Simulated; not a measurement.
The same substitution along the group B, Al, Ga, In.

Program: an electronic-structure code. Geometries: PBE0-D4/def2-TZVP. ΔE: electronic, gas phase. CCSD(T)/CBS adds triple-zeta CCSD(T) − MP2 to the extrapolated MP2 energy (def2 sets, frozen cores). This one scheme is used for every species. DFT in def2-TZVPP. def2 core potentials past Kr. For Ga, In outer-core shells are correlated without core-valence functions, which leaves a few kJ/mol of doubt a bond. Scalar relativity is left out up to krypton. One conformer a species, not always the lowest.

| reaction | B97M-V (kJ/mol) | CCSD(T)/CBS(def2) (kJ/mol) |
| --- | --- | --- |
| `FBCF` + CH₃OH → `COCF` + `BF` | 33 | 30 |
| `F[CH2][AlH][F]` + CH₃OH → `COCF` + `[F][AlH2]` | -8 | 5 |
| `F[CH2][GaH][F]` + CH₃OH → `COCF` + `[F][GaH2]` | -9 | 8 |
| `F[CH2][InH][F]` + CH₃OH → `COCF` + `[F][InH2]` | -20 | -2 |

Largest T1 diagnostic: 0.016, for `[F][InH2]`.

Wall times of runs on species here: PBE0-D4/def2-TZVP vibrational analysis (10 runs), 2.1 s to 1.8 min each. They ran on 2 to 4 threads of Arm Neoverse V1 or Arm Neoverse V2 (where recorded). Some shared hosts; development build.
